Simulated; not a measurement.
Values are calculated unless marked as measured or tabulated.
Isoelectronic series with 58 electrons, all held in the configuration [Kr] 4d10 4f12, which need not be the ground one along the series. Code: a radial shooting solver on a logarithmic mesh with Libxc functionals. Model: scalar-relativistic Kohn-Sham, PBE, spin-polarised, spherical densities, finite nucleus; open shells are filled with parallel spins first (spin-orbit coupling, left out, can overturn this in heavy ions); Fermi nuclear charge, rms radius of each element as measured or else 0.836 A^(1/3) + 0.57 fm. Total energies (hartree) and mean radii <r> (bohr):

ion,E (hartree),4f down,4f up,4d down,4d up
No44+,-35436.2767,0.2763,0.2761,0.2936,0.2934
Db47+,-38136.8788,0.2634,0.2632,0.2810,0.2808
Hs50+,-40984.8481,0.2517,0.2515,0.2694,0.2692
Rg53+,-43987.8067,0.2409,0.2408,0.2586,0.2585
Fl56+,-47159.7449,0.2311,0.2310,0.2487,0.2485
Ts59+,-50514.9787,0.2221,0.2220,0.2394,0.2393

Time and hardware: 6 timed runs behind this took 0.29 to 5.6 s of wall time each (median 0.29 s), on one thread of Arm Neoverse N1. The hosts were shared with other jobs.
